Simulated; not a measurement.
Species: Bk II. Configuration: [Rn] 5f9 7s1 (the NIST ground configuration).

All-electron calculation, Dirac Kohn-Sham, PBE, spin-unpolarised, spherical densities, finite nucleus; open shells are shared between the two j in proportion to 2j + 1; Fermi nuclear charge, rms radius 5.82 fm (estimated from 0.836 A^(1/3) + 0.57 fm). Program: a radial shooting solver on a logarithmic mesh with Libxc functionals.

Energy parts (eV):
| part | energy |
|---|---|
| total | -876175.13 |
| kinetic | 1104742.62 |
| electron-nucleus | -2290370.07 |
| Hartree | 323835.75 |
| exchange-correlation | -14383.44 |

Orbitals (lengths in bohr, moments of r in powers of bohr):
| orbital | occ. | eigenvalue (eV) | <r> | small-component weight |
|---|---|---|---|---|
| 1s1/2 | 2 | -131705.3 | 0.01261 | 1.44e-01 |
| 2s1/2 | 2 | -25110.47 | 0.05203 | 3.44e-02 |
| 2p1/2 | 2 | -24290.88 | 0.04177 | 3.46e-02 |
| 2p3/2 | 4 | -19294.79 | 0.05270 | 2.86e-02 |
| 3s1/2 | 2 | -6449.201 | 0.1358 | 1.19e-02 |
| 3p1/2 | 2 | -6067.770 | 0.1271 | 1.19e-02 |
| 3p3/2 | 4 | -4900.679 | 0.1467 | 1.01e-02 |
| 3d3/2 | 4 | -4295.531 | 0.1260 | 9.99e-03 |
| 3d5/2 | 6 | -4066.176 | 0.1317 | 9.56e-03 |
| 4s1/2 | 2 | -1696.908 | 0.2937 | 4.41e-03 |
| 4p1/2 | 2 | -1520.650 | 0.2909 | 4.31e-03 |
| 4p3/2 | 4 | -1208.314 | 0.3287 | 3.62e-03 |
| 4d3/2 | 4 | -928.0507 | 0.3234 | 3.41e-03 |
| 4d5/2 | 6 | -871.7067 | 0.3344 | 3.25e-03 |
| 4f5/2 | 6 | -502.5744 | 0.3190 | 2.91e-03 |
| 4f7/2 | 8 | -487.2451 | 0.3243 | 2.84e-03 |
| 5s1/2 | 2 | -389.1870 | 0.6021 | 1.49e-03 |
| 5p1/2 | 2 | -317.7530 | 0.6220 | 1.39e-03 |
| 5p3/2 | 4 | -239.2441 | 0.7022 | 1.14e-03 |
| 5d3/2 | 4 | -134.2987 | 0.7742 | 9.31e-04 |
| 5d5/2 | 6 | -122.6127 | 0.8021 | 8.76e-04 |
| 5f5/2 | 3.85714 | -10.7945 | 1.217 | 4.29e-04 |
| 5f7/2 | 5.14286 | -9.3349 | 1.266 | 4.04e-04 |
| 6s1/2 | 2 | -60.5129 | 1.333 | 3.57e-04 |
| 6p1/2 | 2 | -39.6178 | 1.491 | 2.83e-04 |
| 6p3/2 | 4 | -27.5096 | 1.761 | 2.01e-04 |
| 7s1/2 | 1 | -9.2416 | 3.633 | 4.46e-05 |

The highest occupied level is 7s1/2 at -9.242 eV. The density falls to 0.001 e/bohr^3 at r = 4.46 bohr. For comparison, the ionisation energy in NIST's Atomic Spectra Database is 11.9 eV (semi-empirical). In exact Kohn-Sham theory the highest level is minus the ionisation energy, but local and semilocal functionals leave it too shallow, through self-interaction and a potential that decays too fast; potentials with the right tail come closer. The electron density at the nucleus is 9.453e+06 e/bohr^3. Summed over all electrons, <r^2> = 70.64 bohr^2, which gives a Langevin (diamagnetic) susceptibility term of -56 x 10^-6 cm^3/mol.

Beside tabulated values, note that spin-unpolarised runs miss the spin-polarisation part of the exchange energy of open shells.

The calculation behind this took 0.21 s of wall time on one thread (processor not recorded).
